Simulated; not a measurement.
Problem. All-electron atom: Ds in [Rn] 5f14 6d9 7s1 (a chosen configuration; the ground configuration is not known). All-electron calculation, Dirac Kohn-Sham, LDA (Slater exchange, Perdew-Wang correlation), spin-unpolarised, spherical densities, finite nucleus; open shells fill j = l - 1/2 first; Fermi nuclear charge, rms radius 6.05 fm (estimated from 0.836 A^(1/3) + 0.57 fm). Program: a radial shooting solver on a logarithmic mesh with Libxc functionals. Some entries of the table are withheld. Estimate them.

orbital,occ.,eigenvalue (hartree),<1/r> (bohr^-1)
1s1/2,2,-6690.666,177.4
2s1/2,2,-1347.027,(1)
2p1/2,2,(2),47.78
2p3/2,4,(3),28.13
3s1/2,2,-358.7172,16.62
3p1/2,2,-341.5577,16.67
3p3/2,4,-255.1135,11.43
3d3/2,4,-227.8844,11.34
3d5/2,6,-212.7530,10.53
4s1/2,2,-101.0641,7.084
4p1/2,2,-92.68762,(4)
4p3/2,4,-68.24456,(5)
4d3/2,4,-55.09281,5.060
4d5/2,6,-51.06545,4.771
4f5/2,6,-33.76818,4.556
4f7/2,8,-32.59237,4.448
5s1/2,2,-25.50959,3.271
5p1/2,2,-21.79720,3.169
5p3/2,4,-14.87877,2.473
5d3/2,4,-9.44826,(6)
5d5/2,6,-8.45896,(7)
6s1/2,2,-4.31075,1.428
6p1/2,2,-3.01863,1.314
5f5/2,6,-2.12706,1.751
5f7/2,8,-1.92974,1.704
6p3/2,4,-1.67049,1.010
7s1/2,1,-0.30302,0.4816
6d3/2,4,-0.27430,(8)
6d5/2,5,-0.18542,(9)
7p1/2,0,-0.09234,0.3559
7p3/2,0,-0.02655,0.2410

Solution. 
(1) 2s1/2 <1/r> (bohr^-1): 47.21
(2) 2p1/2 eigenvalue (hartree): -1312.221
(3) 2p3/2 eigenvalue (hartree): -953.0450
(4) 4p1/2 <1/r> (bohr^-1): 7.012
(5) 4p3/2 <1/r> (bohr^-1): 5.226
(6) 5d3/2 <1/r> (bohr^-1): 2.267
(7) 5d5/2 <1/r> (bohr^-1): 2.147
(8) 6d3/2 <1/r> (bohr^-1): 0.7118
(9) 6d5/2 <1/r> (bohr^-1): 0.6447

Time and hardware: the run behind this took 0.3 s (wall time) on one thread (processor not recorded).
